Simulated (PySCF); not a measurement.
# A series of derivatives of C#C[Si]1(F)C=C[SiH2]1

Parent skeleton `[CH:1]#[C:2][Si:3]1([F:4])[CH:5]=[CH:6][SiH2:7]1`; one hydrogen on atom 6 is replaced by X. Hydrogens on one atom are averaged.

Computed data (PySCF): PBE0/pcSseg-1 with gauge-including orbitals, structure optimised with GFN2-xTB. Gas phase, a single conformation, no relativistic terms.

Scale: 13C (σ = 186.93 ppm) and 29Si (σ = 349.16 ppm) and 1H (σ = 31.72 ppm) vs TMS; CFCl3 for 19F (σ = 170.95 ppm) (reference shieldings calculated alike).

**Question.** Give δ (ppm) for X = CN, CH2Cl, OSiH3, ethynyl, nPr, CH2F.

**Answer.** 
```csv
X,SMILES,C1,C2,Si3,F4,C5,C6,Si7,H(C1),H(C5)
CN,C#C[Si@]1(F)C=C(C#N)[SiH2]1,107.5,85.7,-5.9,-175.8,191.2,150.2,-21.1,2.37,8.14
CH2Cl,C#C[Si@]1(F)C=C(CCl)[SiH2]1,105.4,87.1,-11.1,-177.9,171.4,182.1,-37.6,2.25,7.37
OSiH3,C#C[Si@@]1(F)C=C(O[SiH3])[SiH2]1,104.9,87.5,-17.7,-182.6,142.6,189.2,-40.6,2.25,6.02
ethynyl,C#CC1=C[Si@@](F)(C#C)[SiH2]1,106.0,87.2,-5.5,-175.5,183.8,162.5,-25.2,2.29,7.81
nPr,C#C[Si@@]1(F)C=C(CCC)[SiH2]1,104.6,88.0,-10.6,-176.3,169.6,190.2,-41.8,2.21,7.25
CH2F,C#C[Si@]1(F)C=C(CF)[SiH2]1,105.0,87.7,-9.8,-175.8,165.5,187.0,-34.2,2.24,7.18
```

**Question.** Which position responds most, and to which substituents?

**Answer.** C5: from 142.6 ppm with OSiH3 to 191.2 ppm with CN.

Unscaled 19F shifts against computed CFCl3 carry errors that often reach 10 to 50 ppm.

Timing: 6 timed runs behind this (PBE0/pcSseg-1 NMR shielding; inputs of 13 to 21 atoms) needed 53 s to 1.7 min of wall time each (median 72 s), on one thread of Arm Neoverse N1. The hosts were shared with other jobs.
